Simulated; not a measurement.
Species: Se7+. Configuration: [Ne] 3s1 3p6 3d10 (not the ground configuration).

All-electron calculation, scalar-relativistic Kohn-Sham, PBE, spin-polarised, spherical densities, finite nucleus; open shells are filled with parallel spins first; Fermi nuclear charge, rms radius 4.14 fm. Program: a radial shooting solver on a logarithmic mesh with Libxc functionals.

Energy parts (hartree):
part                       energy
total                 -2408.91461
kinetic                2458.28259
electron-nucleus      -5685.72816
Hartree                 902.53708
exchange-correlation    -84.00612

Orbitals (lengths in bohr, moments of r in powers of bohr; r(max) is where P^2 peaks):
| orbital | occ. | eigenvalue (hartree) | <1/r> | <r^2> | <r> | r(max) |
|---|---|---|---|---|---|---|
| 1s up | 1 | -464.4166 | 34.56 | 0.002616 | 0.04408 | 0.02880 |
| 1s down | 1 | -464.3836 | 34.56 | 0.002616 | 0.04408 | 0.02880 |
| 2s up | 1 | -63.70797 | 7.637 | 0.04522 | 0.1958 | 0.1644 |
| 2s down | 1 | -63.68096 | 7.636 | 0.04522 | 0.1958 | 0.1644 |
| 2p up | 3 | -56.61607 | 7.480 | 0.03579 | 0.1710 | 0.1316 |
| 2p down | 3 | -56.58844 | 7.480 | 0.03579 | 0.1710 | 0.1316 |
| 3s up | 1 | -12.31300 | 2.521 | 0.3684 | 0.5665 | 0.4998 |
| 3s down | 0 | -12.23962 | 2.517 | 0.3696 | 0.5673 | 0.5000 |
| 3p up | 3 | -10.07347 | 2.378 | 0.3895 | 0.5776 | 0.4968 |
| 3p down | 3 | -10.00418 | 2.375 | 0.3911 | 0.5787 | 0.4970 |
| 3d up | 5 | -6.36078 | 2.119 | 0.4266 | 0.5915 | 0.4451 |
| 3d down | 5 | -6.30210 | 2.115 | 0.4298 | 0.5933 | 0.4448 |

The highest occupied level is 3d down at -171.49 eV. The configuration is held as typed, so some empty levels lie below it. The electron density at the nucleus is 3.996e+04 e/bohr^3 (large components only). The spin density at the nucleus is 297.8 e/bohr^3 (1s 1.7, 2s 0.7, 3s 295.4). Spin moment in Bohr magnetons: 1. Summed over all electrons, <r^2> = 7.303 bohr^2, which gives a Langevin (diamagnetic) susceptibility term of -5.78 x 10^-6 cm^3/mol.

Cost: the run behind this took 0.14 s (wall time) on one thread (processor not recorded).
